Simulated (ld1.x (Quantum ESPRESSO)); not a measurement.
# Configuration tests for gallium (Ga) (TM semilocal)

- Element: gallium (Ga)
- Generator: ld1.x (Quantum ESPRESSO) 7.5
- Type: norm-conserving Troullier–Martins (semilocal form)
- Functional: PBEsol
- Relativity: scalar-relativistic
- Frozen core: [Ar]
- Valence charge: 13
- Reference configuration: 3d10 4s2 4p0.5 (charge +0.5)
- Partial waves: 4s (bound): rc 1.65 bohr; 4p (bound): rc 2.50 bohr; 3d (bound): rc 0.80 bohr
- Local potential: the d channel
- Core correction: Bessel-smoothed model core, default radius (core density twice the valence density)

Energies are relative to the spin-unpolarised reference configuration 3d10 4s2 4p0.5; without spin polarisation the order of configurations can differ from experiment.

```csv
valence configuration,charge,ΔE all-electron (eV),error AE − PS (meV)
3d10 4s2 4p1,0,-2.027,+0.3
3d10 4s2 4p0,+1,3.653,-0.9
3d10 4s1 4p0,+2,24.788,-16
3d9 4s0 4p0,+4,119.755,-137
3d9 4s2 4p2,0,18.294,-348
3d10 4s1 4p2,0,4.524,-0.6
3d10 4s2 4p1.3,-0.3,-2.558,+0.4
```

Levels in the configuration 3d10 4s2 4p0:

```csv
level,all-electron (eV),pseudo (eV)
3d,-27.458,-27.431
4s,-16.362,-16.365
```

Time and hardware: the calculation behind this took 1.6 s on one thread (processor not recorded).
